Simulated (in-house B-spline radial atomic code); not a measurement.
Ionisation energies with and without relativity, with size and susceptibility from the Dirac run. Dirac energy differences include first-order Breit, QED and recoil terms. NIST's values go from ground level to ground level; the uncertainty of those that are theory runs from under 0.1 % in few-electron ions to several per cent in heavy many-electron ones. Computed with a B-spline radial code for spherical atoms: non-relativistic Hartree-Fock and Dirac-Hartree-Fock, averages of the configuration (point nuclei without relativity, finite nuclei with it).

For ions that NIST doesn't list, the configuration is carried over from the isoelectronic series.

| ion | configuration | configuration after | ionisation non-relativistic (eV) | ionisation Dirac Breit and QED (eV) | tabulated value (eV) | tabulated kind | radius at density 0.001 (bohr) | diamagnetic susceptibility (10⁻⁶ cm³/mol) |
| --- | --- | --- | --- | --- | --- | --- | --- | --- |
| Cl2+ | [Ne] 3s2 3p3 | [Ne] 3s2 3p2 | 37.29 | 37.28 | 39.8 | semi-empirical | 3.298 | -12.344 |
| Gd2+ | [Xe] 4f7 5d1 | [Xe] 4f7 | ? | ? | ? | semi-empirical | ? | ? |
| Dy2+ | [Xe] 4f10 | [Xe] 4f9 | 25.11 | 20.77 | 22.89 | semi-empirical | 3.359 | -29.881 |
| Ho2+ | [Xe] 4f11 | [Xe] 4f10 | 25.42 | 20.89 | 22.79 | semi-empirical | 3.328 | -29.397 |
| Rn2+ | [Xe] 4f14 5d10 6s2 6p4 | [Xe] 4f14 5d10 6s2 6p3 | ? | ? | ? | semi-empirical | ? | ? |
| Pu2+ | [Rn] 5f6 | [Rn] 5f5 | 24.71 | 18.26 | 21.1 | semi-empirical | 3.731 | -44.876 |
| Es2+ | [Rn] 5f11 | [Rn] 5f10 | 31.01 | 22.60 | 22.7 | semi-empirical | 3.516 | -41.835 |
| Rg2+ | [Rn] 5f14 6d7 7s2 | [Rn] 5f14 6d6 7s2 | 38.44 | 33.27 | - | - | 3.905 | -50.187 |

Task: Fill in the row of Gd2+.

Result: ionisation non-relativistic (eV): 19.56; ionisation Dirac Breit and QED (eV): 18.92; tabulated value (eV): 20.54; radius at density 0.001 (bohr): 3.707; diamagnetic susceptibility (10⁻⁶ cm³/mol): -33.677.

Task: Fill in the row of Rn2+.

Result: ionisation non-relativistic (eV): 28.43; ionisation Dirac Breit and QED (eV): 29.12; tabulated value (eV): 29.4; radius at density 0.001 (bohr): 4.033; diamagnetic susceptibility (10⁻⁶ cm³/mol): -44.591.

Cost: 32 timed runs behind this took 0.03 to 2.3 s of wall time each (median 0.46 s), on one thread (processor not recorded).
